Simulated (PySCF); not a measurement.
## Rn³⁺ (radon, charge +3): PBEsol calculation

Configuration: [Xe] 4f14 5d10 6s2 6p3, high-spin 4S determinant. Calculation: PySCF 2.14, in aug-cc-pVQZ-DK3 (10s9p7d4f2g, 118 functions); scalar relativity by spin-free X2C-1e.

| Quantity | Value |
| --- | --- |
| Total energy | -23550.64 hartree |
| One-electron energy | -32032.96 hartree |
| Hartree (Coulomb) energy | 8905.65 hartree |
| Exchange-correlation energy | -423.32 hartree |
| ⟨S²⟩ | 3.7509 |
| ⟨L²⟩ | 0.000 |
| Sum of ⟨r⟩ | 43.45 bohr |
| Sum of ⟨r²⟩ | 48.36 bohr² |
| Langevin diamagnetic susceptibility | -38.3 ×10⁻⁶ cm³/mol |
| Time after the integrals | about 7 core-seconds |

```csv
shell,electrons,mean orbital energy (eV),"rms radius, mean of both spins (bohr)"
1s α,1,-98109.3,0.0170
1s β,1,-98109.2,0.0170
2s α,1,-17890.6,0.0684
2s β,1,-17890.6,0.0684
2p α,3,-15281.1,0.0635
2p β,3,-15281.0,0.0635
3s α,1,-4412.7,0.174
3s β,1,-4412.6,0.174
3p α,3,-3670.0,0.178
3p β,3,-3670.0,0.178
3d α,5,-2913.9,0.163
3d β,5,-2913.8,0.163
4s α,1,-1075.3,0.379
4s β,1,-1075.2,0.379
4p α,3,-830.24,0.406
4p β,3,-830.16,0.406
4d α,5,-548.79,0.428
4d β,5,-548.69,0.428
4f α,7,-247.55,0.442
4f β,7,-247.45,0.442
5s α,1,-231.84,0.816
5s β,1,-231.62,0.816
5p α,3,-159.68,0.921
5p β,3,-159.44,0.921
5d α,5,-77.319,1.14
5d β,5,-76.800,1.14
6s α,1,-51.754,1.88
6s β,1,-49.445,1.88
6p α,3,-35.760,2.27
```

Spin-orbit coupling, which splits the p, d and f shells strongly at this Z, is absent. Spin-orbit coupling is strong in this species (close to jj coupling), so the high-spin LS determinant is a model state, not a physical level.

Densities and radii are taken from the X2C orbitals without a picture-change correction, which distorts them close to the nucleus.
